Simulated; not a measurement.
Results of a calculation; reference values are marked as such.
All-electron atom: Np IV in [Rn] 5f4.

Code: a radial shooting solver on a logarithmic mesh with Libxc functionals. Model: scalar-relativistic Kohn-Sham, PBEsol, spin-polarised, spherical densities, finite nucleus; open shells are filled with parallel spins first (spin-orbit coupling, left out, can overturn this in heavy ions); Fermi nuclear charge, rms radius 5.7436 fm.

Energy parts (hartree):
total: -28740.0574
kinetic: 33902.2109
electron-nucleus: -72773.2904
Hartree: 10604.5401
exchange-correlation: -473.5180

Orbitals (lengths in bohr, moments of r in powers of bohr):
orbital  occ.  eigenvalue (hartree)       <r^4>
1s up       1             -4373.523   1.852e-07
1s down     1             -4373.523   1.852e-07
2s up       1             -821.9721  0.00002523
2s down     1             -821.9717  0.00002522
2p up       3             -681.0788  0.00002317
2p down     3             -681.0784  0.00002317
3s up       1             -208.9543   0.0008890
3s down     1             -208.9402   0.0008890
3p up       3             -169.9250    0.001067
3p down     3             -169.9103    0.001067
3d up       5             -136.4819   0.0008250
3d down     5             -136.4704   0.0008249
4s up       1             -54.23803     0.01787
4s down     1             -54.22833     0.01787
4p up       3             -41.48471     0.02493
4p down     3             -41.47632     0.02492
4d up       5             -28.80278     0.03124
4d down     5             -28.79360     0.03121
4f up       7             -15.43016     0.03542
4f down     7             -15.41611     0.03533
5s up       1             -12.81797      0.3189
5s down     1             -12.77051      0.3166
5p up       3              -8.85339      0.5278
5p down     3              -8.79065      0.5232
5d up       5              -4.72118       1.078
5d down     5              -4.64245       1.070
5f up       4              -1.03016       9.183
5f down     0              -0.94783       10.40
6s up       1              -2.71433       7.347
6s down     1              -2.63126       7.558
6p up       3              -1.74356       16.56
6p down     3              -1.67857       17.41

The highest occupied level is 5f up at -28.032 eV. Summed over all electrons, <r^2> = 51.56 bohr^2, which gives a Langevin (diamagnetic) susceptibility term of -40.8 x 10^-6 cm^3/mol. The spin density at the nucleus is -12.28 e/bohr^3 (1s 0.04, 2s -1.32, 3s -8.74, 4s 7.90, 5s -38.78, 6s 28.63). The density falls to 0.001 e/bohr^3 at r = 3.55 bohr. The electron density at the nucleus is 7.456e+06 e/bohr^3 (large components only).

Run on one thread of a shared host, so times are rough (Arm Neoverse N1): 0.42 s of CPU time, 0.42 s wall, 15 iterations on 2259 mesh points.
